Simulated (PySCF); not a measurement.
# Highest orbital energy against ionisation energy along the noble gases

Calculated with PySCF 2.14, no spin-orbit coupling. Each cell gives −ε(HOMO) / ΔSCF in eV; NIST values include spin-orbit coupling, (s) semi-empirical, (t) theoretical.

```
                          species              UHF              LDA              PBE             PBE0           r2SCAN  NIST (lowest levels)
He⁺ (x2c-QZVPPall, spin-free X2C)  54.421 / 54.421  41.103 / 52.836  42.043 / 54.253  45.177 / 54.333  43.217 / 54.426            54.418 (t)
Ne⁺ (x2c-QZVPPall, spin-free X2C)  42.092 / 39.259  31.227 / 41.424  31.223 / 41.124  34.207 / 40.990  32.017 / 41.118                40.963
Ar⁺ (x2c-QZVPPall, spin-free X2C)  27.617 / 26.354  21.583 / 27.814  21.530 / 27.576  23.324 / 27.590  21.970 / 27.646                27.630
Kr⁺ (x2c-QZVPPall, spin-free X2C)  24.214 / 23.227  19.175 / 24.622  19.038 / 24.304  20.603 / 24.342  19.463 / 24.422                24.360
Xe⁺ (x2c-QZVPPall, spin-free X2C)  20.879 / 20.070  16.765 / 21.395  16.595 / 21.065  17.930 / 21.112  16.936 / 21.113            20.975 (s)
Rn⁺ (x2c-QZVPPall, spin-free X2C)  19.581 / 18.839  15.813 / 20.176  15.606 / 19.824  16.857 / 19.865  15.911 / 19.808      18.99 ± 0.06 (t)
```

Question: How far is −ε(HOMO) from ΔSCF on average for each method, and why?

Answer: UHF 1.11 eV; LDA -7.10 eV; PBE -7.02 eV; PBE0 -5.02 eV; r2SCAN -6.50 eV. Hartree-Fock orbital energies lack relaxation and so exceed the ΔSCF value; semilocal functionals have convex E(N) from self-interaction, so their HOMO lies far too high; exact exchange moves hybrids part of the way back.
